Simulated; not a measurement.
Reactions of AlFH₂OS, SMILES `[OH][Al]([F])[SH]`.

Program: an electronic-structure code. Geometries: PBE0-D4/def2-TZVP. ΔE: electronic, gas phase. CCSD(T)/CBS adds triple-zeta CCSD(T) − MP2 to the extrapolated MP2 energy (def2 sets, frozen cores). This one scheme is used for every species. DFT in def2-TZVPP. B3LYP here is the variant with VWN-RPA as its local correlation; programs differ in this. For Br, Se outer-core shells are correlated without core-valence functions, which leaves a few kJ/mol of doubt a bond. Scalar relativity is left out up to krypton. Each species was taken in one conformer, which may not be the lowest. Close contacts that the SMILES don't draw, and that count in the energies: O···B 1.68 Å in `BCO`; Cl···Al 2.59 Å in `[OH][Al]([F])[CH2]Cl`.

```tsv
reaction	PBE-D4 (kJ/mol)	ωB97M-V (kJ/mol)	r2SCAN-D4 (kJ/mol)	B3LYP-D4 (kJ/mol)
`[OH][Al]([F])[SH]` + H₂Se → `[OH][Al]([F])[SeH]` + H₂S	-5	-5	-5	-5
`[OH][Al]([F])[SH]` + H–F → `[OH][Al]([F])[F]` + H₂S	-58	-68	-67	-71
`[OH][Al]([F])[SH]` + `C[SiH3]` → `[OH][Al]([F])[CH2][SiH3]` + H₂S	90	89	95	91
`[OH][Al]([F])[SH]` + `BCO` → `BC[O][Al]([F])[SH]` + H₂O	10	5	8	-5
`[OH][Al]([F])[SH]` + `[SeH]C1=NC1` → `[OH][Al]([F])[SeH]` + `SC1=NC1`	-9	-7	-8	-7
`[OH][Al]([F])[SH]` + HBr → `[F][Al]([SH])[Br]` + H₂O	-27	-24	-24	-21
`[OH][Al]([F])[SH]` + H₂ → `[F][AlH][SH]` + H₂O	107	111	119	114
`[OH][Al]([F])[SH]` + NH₃ → `[NH2][Al]([OH])[SH]` + H–F	94	96	99	97
`[OH][Al]([F])[SH]` + `CCl` → `[OH][Al]([F])[CH2]Cl` + H₂S	107	106	110	109
`[OH][Al]([F])[SH]` + CH₃NH₂ → `C[NH][Al]([OH])[F]` + H₂S	25	20	24	17
```

Problem. Give the CCSD(T)/CBS values in the same order. (Best estimate.)

Solution. Computed: -8, -66, 91, 1, -7, -29, 112, 93, 111, 21 kJ/mol.

Largest T1 diagnostic: 0.013, for `SC1=NC1`.

Wall-clock times of runs on species here (2 to 11 atoms): PBE-D4/def2-TZVPP single point (23 runs), 0.1 to 9.5 s each; r2SCAN-D4/def2-TZVPP single point (23 runs), 0.2 to 26 s each; wB97M-V/def2-TZVPP single point (23 runs), 0.15 to 44 s each; PBE0-D4/def2-TZVP vibrational analysis (19 runs), 0.15 s to 2.8 min each. They ran on 2 to 4 threads of various AMD EPYC, Arm Neoverse and Intel Xeon processors (where recorded). Some hosts were shared with other jobs. The program was a development build.
